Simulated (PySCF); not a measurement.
# From computed data to an observable: oscillator strength and radiative lifetime

Ga(H)(F)2(NH3) (F2GaH4N), SMILES N.[F][GaH][F] (of its parts, which are bonded in the computed structure), neutral, multiplicity 1.

Geometry: ωB97X-D3(BJ)/def2-SVP.

TDDFT-CAM-B3LYP/def2-SVPD (PySCF 2.14.0) puts the first singlet state with f over 0.02 at 8.01 eV (vertical), with the transition dipole (-0.773, -0.205, 0.000) in atomic units.

Question: Find the oscillator strength, the wavelength and the radiative lifetime that this transition would have in vacuum if emission retraced absorption.

Answer: 
|μ|² = 0.6396 au, so |μ| = 2.03 D. ΔE = 8.01/27.211 = 0.2944 hartree. f = (2/3) ΔE |μ|² = 0.126 (the program prints 0.126).
λ = 1239.84/8.01 = 155 nm; ν = 64605 cm⁻¹.
Einstein's coefficient A = 0.6670 ν² f s⁻¹ (ν in cm⁻¹) = 3.5e8 s⁻¹, so τ = 1/A = 2.9 ns. This state is S1. The figure is the radiative limit of this one transition; relaxation, internal conversion, crossing to triplets and a medium change what is measured.
